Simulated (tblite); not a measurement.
Q: What does the GFN2-xTB structure of `C[C]1CCC=COC1` [radical] look like in three dimensions? (Doublet state.)

A: 
```xyz
19
C7H11O angstrom
C      2.285    0.283   -0.627
C      1.006   -0.037    0.059
C      0.175   -1.157   -0.461
C     -1.215   -1.255    0.168
C     -2.049   -0.025   -0.087
C     -1.694    1.247    0.054
O     -0.542    1.800    0.496
C      0.454    0.915    1.046
H      2.165    1.131   -1.312
H      2.637   -0.568   -1.205
H      3.054    0.567    0.093
H      0.060   -1.046   -1.550
H      0.708   -2.108   -0.312
H     -1.730   -2.114   -0.265
H     -1.125   -1.449    1.241
H     -3.050   -0.206   -0.450
H     -2.386    2.038   -0.208
H      0.005    0.401    1.906
H      1.232    1.593    1.407
```

Orientation and origin are arbitrary. Atoms count from 1 in this order. C2 (carbon bonded to 3 C) is almost planar (angles 120.6°, 119.4° and 118.8°, sum 358.8°, 0.09 Å off the plane of its three neighbours). The 2 C–O bonds span 1.352 Å (C6–O7, drawn single) to 1.442 Å (O7–C8, drawn single), a spread of 0.090 Å. Of the pairs four or more bonds apart, C4···H18 is among the closest relative to their van der Waals radii: 2.69 Å, 93 % of the sum of Bondi's values. C6 (carbon bonded to C, O and H) is planar (angles 130.9°, 120.2° and 108.9°, sum 360.0°, 0.00 Å off the plane of its three neighbours).

Bonds between heavy atoms (Å): C1–C2 1.485, C2–C3 1.488, C3–C4 1.529, C4–C5 1.507, C5=C6 1.328, C6–O7 1.352, O7–C8 1.442, C2–C8 1.479.

Structure optimised with GFN2-xTB, isolated species. This method treats the open shell by occupation alone, without spin polarisation.

Point group: C1 (no symmetry element, even within 0.4 Å). Its GFN2-xTB frequencies are all real (lowest 41 cm⁻¹). Torsions: C1–C2–C3–C4 -171°, C2–C3–C4–C5 61°, C3–C4–C5–C6 -47°, C5–C6–O7–C8 -7°. 3 starts were optimised and ended at 0.00, 0.03 and 0.36 kcal/mol (GFN2-xTB); the lowest of these is shown.

One conformer stands for the species.

All values are computed, not measured.

Wall times with 19 atoms in the input: GFN2-xTB geometry optimisation, 0.35 s; GFN2-xTB harmonic vibrations run, 0.48 s. They ran on one thread of Arm Neoverse V2. This isn't a like-for-like benchmark. The hosts were shared, so the times are rough.
